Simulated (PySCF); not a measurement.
This PySCF input asks for the NMR shieldings of `Br[C@@H](C[Si@@H](C)Br)[SiH3]`, C3H10Br2Si2; the geometry comes from GFN2-xTB.

```python
import basis_set_exchange as bse
import numpy as np
from pyscf import gto, dft
from pyscf.prop import nmr

atoms = """
C    -2.948896   -0.193420   -0.459145
Si   -1.483786    0.752512    0.270063
Br   -1.805585    0.897207    2.481788
C     0.122314   -0.254043    0.064756
C     1.334592    0.351559    0.746917
Si    2.924330   -0.710129    0.623789
Br    1.781196    2.086578   -0.090185
H    -2.857792   -0.290276   -1.536430
H    -3.031570   -1.192863   -0.039169
H    -3.878897    0.326706   -0.250973
H    -1.398605    2.128500   -0.197182
H     0.334745   -0.390991   -0.997743
H    -0.021186   -1.256198    0.482734
H     1.102321    0.606556    1.782363
H     2.630126   -1.992510    1.262462
H     3.197963   -0.874843   -0.803277
H     3.991734    0.017687    1.298785
"""
names = dict.fromkeys(["C", "Si", "Br", "H"], "pcSseg-1")
basis = {el: gto.basis.parse(bse.get_basis(n, elements=[el], fmt="nwchem")) for el, n in names.items()}
mol = gto.M(atom=atoms, basis=basis, charge=0, verbose=0)
mf = dft.RKS(mol, xc="PBE0")
mf.grids.level = 2
mf.grids.alignment = dft.numint.BLKSIZE   # the property module wants whole blocks of grid points
mf.conv_tol = 1e-9
mf.kernel()

calc = nmr.RKS(mf)   # GIAO
C = mf.mo_coeff
Co = C[:, mf.mo_occ > 0]
resp = mf.gen_response(singlet=True, hermi=2)
def vind(x):   # induced exchange potential for any number of trial vectors
    d = np.einsum("pi,xij,qj->xpq", C, 2 * x.reshape(-1, C.shape[1], Co.shape[1]), Co, optimize=True)
    return np.einsum("xpq,pi,qj->xij", resp(d - d.transpose(0, 2, 1)), C, Co, optimize=True).ravel()
mo1, _ = nmr.rhf.solve_mo1(calc, with_cphf=vind)
sigma = calc.kernel(mo1)
for i, s in enumerate(sigma):   # ppm
    w = np.linalg.eigvalsh((s + s.T) / 2)
    print("%2d %-2s iso %8.1f  s11 %8.1f  s22 %8.1f  s33 %8.1f" % (i, mol.atom_pure_symbol(i), w.mean(), *w))
```

Q: What are the results?

A: 
```
 0 C  iso    184.7  s11    174.3  s22    183.9  s33    196.0
 1 Si iso    334.1  s11    278.1  s22    354.0  s33    370.1
 2 Br iso   2732.0  s11   2623.2  s22   2682.0  s33   2890.6
 3 C  iso    154.7  s11    140.8  s22    149.5  s33    173.8
 4 C  iso    144.6  s11    107.8  s22    139.8  s33    186.2
 5 Si iso    402.0  s11    370.0  s22    374.7  s33    461.4
 6 Br iso   2200.0  s11   1645.6  s22   2020.5  s33   2934.0
 7 H  iso     31.5  s11     26.2  s22     28.7  s33     39.5
 8 H  iso     31.1  s11     26.9  s22     29.4  s33     37.1
 9 H  iso     31.0  s11     25.8  s22     28.8  s33     38.3
10 H  iso     25.7  s11     21.6  s22     25.5  s33     30.1
11 H  iso     30.2  s11     25.5  s22     30.9  s33     34.2
12 H  iso     30.4  s11     24.7  s22     29.9  s33     36.6
13 H  iso     27.6  s11     23.1  s22     26.2  s33     33.5
14 H  iso     27.6  s11     23.4  s22     25.6  s33     33.8
15 H  iso     27.7  s11     24.4  s22     26.4  s33     32.4
16 H  iso     27.5  s11     23.3  s22     25.7  s33     33.4
```

These numbers come from an equivalent density-fitted implementation of the same equations, which agrees with the script to about 0.01 ppm for H and up to a few tenths of a ppm for heavy atoms, so last digits may differ.

Relativistic effects, spin–orbit coupling among them, are left out; they matter for Br and for the light atoms bonded to it.

Size and cost of the density-fitted run: 231 basis functions, 100 s wall time on 1 thread of an Arm Neoverse N1, shared host; peak memory 1.1 GiB.
